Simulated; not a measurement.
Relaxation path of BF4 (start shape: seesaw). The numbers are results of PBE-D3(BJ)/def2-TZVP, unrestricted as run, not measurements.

```xyz
5

B     -0.1465    -0.2537     0.0000
F     -0.1465    -0.2537     1.4648
F     -0.1465    -0.2537    -1.4648
F      1.3183    -0.2537     0.0000
F     -0.8789     1.0149     0.0000
```
Charge 0, spin multiplicity 2.

Energy above the end point at the optimiser's evaluations (trial steps that it rejected included):

```
evaluation | kcal/mol
        1 | ############################## 56.78
        2 | ############### 28.74
        3 | ##### 9.90
        4 |  0.67
        5 |  0.47
        6 |  0.01
        7 |  0.00
        8 |  0.00
```

Distances along the way (Å):

```
evaluation  B1–F5  B1–F2  B1–F3
----------  -----  -----  -----
1            1.46   1.46   1.46
2            1.46   1.48   1.48
3            1.42   1.44   1.44
5            1.40   1.40   1.40
6            1.40   1.40   1.40
8            1.40   1.40   1.40
```

Outcome: the intended bonds are there, in a shape that is tetrahedral; minimum (D2d). <S²> = 0.75.
